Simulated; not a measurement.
Reactions of `CB[SiH2]S`.

Isolated molecules relaxed with PBE0-D4/def2-TZVP; ΔE leaves out vibrations. CCSD(T)/CBS adds triple-zeta CCSD(T) − MP2 to the extrapolated MP2 energy (def2 sets, frozen cores). This one scheme is used for every species. For Ge outer-core shells are correlated without core-valence functions, which leaves a few kJ/mol of doubt a bond. Scalar relativity is left out up to krypton. Each species was taken in one conformer, which may not be the lowest. Close contacts that the SMILES don't draw, and that count in the energies: Cl···B 2.14 Å in `S[SiH2]BCCl`; Cl···B 2.39 Å in `CBC(F)Cl`.

```csv
reaction,CCSD(T)/CBS(def2) (kJ/mol)
`CB[SiH2]S` + H–F → `FB[SiH2]S` + CH₄,?
`CB[SiH2]S` + `CCl` → `S[SiH2]BCCl` + CH₄,-21
`CB[SiH2]S` + `CNC` → `CN(C)[SiH2]S` + `BC`,-76
`CB[SiH2]S` + `FCCl` → `CBC(F)Cl` + `[SiH3]S`,?
`CB[SiH2]S` + `O[SiH2]O` → `O[SiH2]O[SiH2]S` + `BC`,-133
`CB[SiH2]S` + H₂ → `CB[SiH3]` + H₂S,40
`CB[SiH2]S` + `[SH][GeH3]` → `CB[S][GeH3]` + `[SiH3]S`,-113
`CB[SiH2]S` + HCl → `S[SiH2]BCl` + CH₄,?
`CB[SiH2]S` + H₂O → `CB[SiH2]O` + H₂S,-17
`CB[SiH2]S` + H₂S → `S[SiH2]S` + `BC`,-73
```

(1) Fill in the missing values. (An estimate is asked.)

Largest T1 diagnostic: 0.014, for `FB[SiH2]S`.

Answers

(1) Computed: `CB[SiH2]S` + H–F → `FB[SiH2]S` + CH₄: -127.7 kJ/mol; `CB[SiH2]S` + `FCCl` → `CBC(F)Cl` + `[SiH3]S`: -28.2 kJ/mol; `CB[SiH2]S` + HCl → `S[SiH2]BCl` + CH₄: -94.8 kJ/mol.

Wall-clock times of runs on species here (2 to 14 atoms): PBE0-D4/def2-TZVP relaxation (23 runs), 0.15 to 45 s each; PBE0-D4/def2-TZVP vibrational analysis (20 runs), 0.15 s to 5.7 min each. They ran on 2 to 4 threads of various AMD EPYC, Arm Neoverse and Intel Xeon processors (where recorded). Some hosts were shared with other jobs. The program was a development build.
